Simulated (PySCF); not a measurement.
C₄H₈BN, SMILES CB1C=N[C@H]1C. Coordinates come from a PBE0-D3(BJ)/def2-SVP optimisation. The structure was generated by enumeration; whether it is a known compound was not checked.

Task: Give the equilibrium geometry at PBE0-D3(BJ)/def2-SVP (PySCF confirms it by a frequency run) as Cartesian coordinates in Å. (An estimate is asked for; the answer gives what the named calculation found.)

Result: 
```xyz
14

C      1.9690    -0.4846    -0.4900
B      0.7706     0.0180     0.3792
C      0.3081     1.4200     0.7894
N     -0.8316     1.1104     0.2404
C     -0.7694    -0.3842     0.3638
C     -1.4160    -1.1629    -0.7562
H      1.6804    -0.4350    -1.5550
H      2.8913     0.1003    -0.3643
H      2.1851    -1.5455    -0.2831
H      0.6100     2.4564     0.9819
H     -1.1907    -0.6516     1.3425
H     -1.2775    -2.2435    -0.5995
H     -0.9818    -0.9082    -1.7351
H     -2.4984    -0.9651    -0.8087
```
Charge 0, spin multiplicity 1.
